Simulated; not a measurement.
One change: `CC[O][AlH][I]` becomes `CC[O][SnH2][CH3]`.

PBE0-D4/def2-TZVP geometries, multiplicity 1. Each molecule was computed in one conformer, which needn't be the lowest.

Elements past krypton have def2 core potentials.  Spin–orbit coupling is left out; it splits and shifts lone-pair levels of the heavy atoms by tenths of an eV.

| property | `CC[O][AlH][I]` |
| --- | --- |
| LUMO energy (B3LYP/def2-TZVPP) / eV | -1.22 |
| LUMO energy (PBE/def2-TZVPP) / eV | -1.78 |
| HOMO–LUMO gap (ωB97M-V/def2-TZVPP) / eV | 10.50 |
| HOMO energy (ωB97M-V/def2-TZVPP) / eV | -9.91 |
| HOMO energy (PBE/def2-TZVPP) / eV | -6.63 |
| size of the dipole moment (PBE/def2-TZVPP) / D | 1.07 |

(1) Give the same properties after the change, and the shifts. (Estimate.)

Results:

(1) Computed: 
| property | `CC[O][SnH2][CH3]` | shift |
| --- | --- | --- |
| LUMO energy (B3LYP/def2-TZVPP) / eV | -0.25 | 0.97 |
| LUMO energy (PBE/def2-TZVPP) / eV | -0.76 | 1.02 |
| HOMO–LUMO gap (ωB97M-V/def2-TZVPP) / eV | 11.05 | 0.55 |
| HOMO energy (ωB97M-V/def2-TZVPP) / eV | -9.67 | 0.24 |
| HOMO energy (PBE/def2-TZVPP) / eV | -5.74 | 0.89 |
| size of the dipole moment (PBE/def2-TZVPP) / D | 1.24 | 0.17 |

With PBE0 the HOMO rises by 0.51 eV and the LUMO rises by 1.03 eV, so the gap widens by about 0.52 eV. PBE moves the HOMO by 0.89 eV and ωB97M-V by 0.24 eV. Dipoles are sizes alone; their direction can turn.

B3LYP here is the variant with VWN-RPA as its local correlation; programs differ in this.

Positive LUMOs are unbound, so they and the gaps depend on the basis.

Wall-clock times of runs on species here (11 to 15 atoms): PBE0-D4/def2-TZVPP single point (2 runs), 4.5 to 16 s each on 2 to 4 threads, plus one NVIDIA H100 GPU for one of the runs; PBE0-D4/def2-TZVP relaxation (2 runs), 60 to 98 s each on 2 to 4 threads, plus one NVIDIA H100 GPU for one of the runs. They ran on AMD EPYC 7R13 or Arm Neoverse V1. The hosts and some GPUs were shared, so the times are rough. The program was a development build.
